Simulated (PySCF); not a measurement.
Order these species by their calculated properties.

All species are isolated and taken at one optimised geometry, non-relativistic unless stated; the electronic structure was computed with PySCF and density fitting.

The conformers computed, where there is a choice (atom-mapped SMILES and torsion angles):
- `[CH2:1]=[C:2]=[C:3]([SiH3:4])[Si@@H:5]([Cl:6])[CH2:7][CH3:8]`: C2–C3–Si5–Cl6 -118°, C3–Si5–C7–C8 -178°
- `[CH3:1][O:2][C:3](=[O:4])/[CH:5]=[CH:6]\[C@H:7]([F:8])[C:9]([F:10])([F:11])[F:12]`: C1–O2–C3–O4 -1°, O2–C3–C5–C6 -177°, C5–C6–C7–F8 -155°, C6–C7–C9–F10 -56°
- `[F:1][C:2]([F:3])([F:4])[CH2:5][n:6]1[cH:7][cH:8][cH:9][cH:10]1`: F1–C2–C5–N6 60°, C2–C5–N6–C7 88°
- `[CH3:1][N:2]([CH3:3])[Si:4][F:5]`: C1–N2–Si4–F5 -108°
- `[CH2:1]=[CH:2][c:3]1[p:4][cH:5][o:6][c:7]1[C:8]([CH3:9])=[O:10]`: C1–C2–C3–P4 1°, O6–C7–C8–C9 0°
- `[CH:1]#[C:2][c:3]1[cH:4][cH:5][p:6][c:7]([C:8](=[O:9])[O:10][CH3:11])[cH:12]1`: P6–C7–C8–O9 180°, C7–C8–O10–C11 180°
- `[CH:1]1=[CH:2][SiH2:3][C:4]([c:5]2[cH:6][cH:7][n:8][cH:9][cH:10]2)=[CH:11]1`: Si3–C4–C5–C6 18°

The conformers of `FC(F)C[C@H]1C[SiH2]C=C1[SiH3]` aren't listed.

Task: Rank by HOMO–LUMO gap, highest first (PBE0/pcSseg-1 at GFN2-xTB geometries).
A. `F[C@@H](/C=C\C(OC)=O)C(F)(F)F`
B. `FC(F)C[C@H]1C[SiH2]C=C1[SiH3]`
C. `C=C=C(F)Cl`
D. `C=C=C([SiH3])[Si@@H](Cl)CC`

Result: B (6.97 eV), D (6.66 eV), A (6.47 eV), C (6.31 eV).

Task: Rank by smallest rotational constant, lowest first (GFN2-xTB).
A. `CN(C)[Si]F` [triplet]
B. `C[C@@H]1[C@@H]([S-])[C@@H]1C#N`
C. `COC(=O)/C=C\[C@H](F)C(F)(F)F`
D. `C#CC1=CC(C(=O)OC)=PC=C1`
E. `C=C=C([SiH3])[Si@@H](Cl)CC`
F. `FC(Cn1cccc1)(F)F`
G. `C=C=C(F)Cl`
H. `C=Cc1pcoc1C(C)=O`

Result: D (0.397 GHz), C (0.483 GHz), E (0.577 GHz), H (0.653 GHz), F (0.797 GHz), B (1.118 GHz), G (2.020 GHz), A (2.237 GHz).

Task: Rank by HOMO energy, lowest first (PBE0/pcSseg-1 at GFN2-xTB geometries).
A. `FC(F)C[C@H]1C[SiH2]C=C1[SiH3]`
B. `C#Cc1ccpc(C(=O)OC)c1`
C. `C=C=C(F)Cl`
D. `C1=C[SiH2]C(C2=CC=NC=C2)=C1`
E. `C=C=C([SiH3])[Si@@H](Cl)CC`

Result: A (-7.77 eV), C (-7.51 eV), E (-7.27 eV), B (-7.05 eV), D (-6.58 eV).

Task: Rank by dipole moment, highest first (PBE0/pcSseg-1 at GFN2-xTB geometries).
A. `COC(=O)/C=C\[C@H](F)C(F)(F)F`
B. `C=Cc1pcoc1C(C)=O`
C. `c1ccn(c1)CC(F)(F)F`
D. `c1c(C(=O)OC)pccc1C#C`
E. `C1=C[SiH2]C(C2=CC=NC=C2)=C1`

Result: A (3.78 D), E (2.90 D), B (2.39 D), C (2.02 D), D (1.36 D).

Task: Give the two extremes of that set in atomic units.

Result: `C#Cc1ccpc(C(=O)OC)c1`: 0.53 au; `COC(=O)/C=C\[C@H](F)C(F)(F)F`: 1.49 au.

Cost: 10 timed runs behind this (inputs of 7 to 22 atoms) took 6.1 s to 3.2 min of wall time each (median 61 s), on one thread of various AMD EPYC, Arm Neoverse and Intel Xeon processors (where recorded). Some hosts were shared, so the times are rough.
